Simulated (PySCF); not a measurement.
One ligand changed at a time: L-Au-X. All species are isolated molecules in the gas phase. One relaxed conformer stands for each flexible species; it need not be the lowest. Multiplicities are imposed; where one is given, others were not computed.

These are PySCF with B3LYP-D3(BJ)/def2-TZVP // PBE-D3(BJ)/def2-SVP values and carry that method's errors. B3LYP has the VWN-RPA correlation part, as in Gaussian. 

```tsv
species	HOMO–LUMO gap (eV)	charge on the central atom (Mulliken) (e)	HOMO (eV)
L = H2O, X = Cl ([Au(H2O)(Cl)])	4.82	0.23	-6.94
L = H2O, X = CH3	5.23	0.05	-6.35
L = H2O, X = H ([Au(H2O)(H)])	5.34	-0.09	-6.61
L = H2O, X = OH	4.70	0.19	-6.34
L = H2O, X = CN ([Au(H2O)(CN)])	5.75	0.22	-7.83
L = CNH, X = CH3 ([Au(CNH)(CH3)])	5.25	0.19	-6.59
L = CNH, X = H ([Au(CNH)(H)])	5.38	0.08	-6.91
L = CNH, X = OH ([Au(CNH)(OH)])	5.21	0.31	-6.70
```
